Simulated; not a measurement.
The numbers below are computed, except where a source is named.
The curium ion Cm+, 95 electrons, occupied as [Rn] 5f7 7s2. Level of theory: Dirac Kohn-Sham, PBE, spin-unpolarised, spherical densities, point nucleus; open shells are shared between the two j in proportion to 2j + 1; speed of light set to 274.072 atomic units (2 times the physical value, a model run) (a radial shooting solver on a logarithmic mesh with Libxc functionals).

Unscreened Slater integrals over Kohn-Sham orbitals (cm^-1). Large and small components are both included.

| integral | value |
|---|---|
| F0(7s1/2,7s1/2) | 50966 |
| F0(7s1/2,5f7/2) | 64967 |
| G3(7s1/2,5f7/2) | 2842.6 |
| F0(7s1/2,5f5/2) | 64996 |
| G3(7s1/2,5f5/2) | 2815.1 |
| F0(7s1/2,6p3/2) | 62465 |
| G1(7s1/2,6p3/2) | 4816.8 |
| F0(5f7/2,5f7/2) | 175660 |
| F2(5f7/2,5f7/2) | 87539 |
| F4(5f7/2,5f7/2) | 57229 |
| F6(5f7/2,5f7/2) | 42042 |
| F0(5f7/2,5f5/2) | 176210 |
| F2(5f7/2,5f5/2) | 87827 |
| F4(5f7/2,5f5/2) | 57426 |
| G2(5f7/2,5f5/2) | 87801 |
| G4(5f7/2,5f5/2) | 57411 |
| G6(5f7/2,5f5/2) | 42180 |
| F0(5f7/2,6p3/2) | 130290 |
| F2(5f7/2,6p3/2) | 54358 |
| G2(5f7/2,6p3/2) | 31775 |
| G4(5f7/2,6p3/2) | 24036 |
| F0(5f5/2,5f5/2) | 176750 |
| F2(5f5/2,5f5/2) | 88121 |
| F4(5f5/2,5f5/2) | 57628 |
| F0(5f5/2,6p3/2) | 130490 |
| F2(5f5/2,6p3/2) | 54208 |
| G2(5f5/2,6p3/2) | 31411 |
| G4(5f5/2,6p3/2) | 23805 |
| F0(6p3/2,6p3/2) | 112680 |
| F2(6p3/2,6p3/2) | 61778 |

Time and hardware: the run behind this took 0.28 s (wall time) on one thread (processor not recorded).
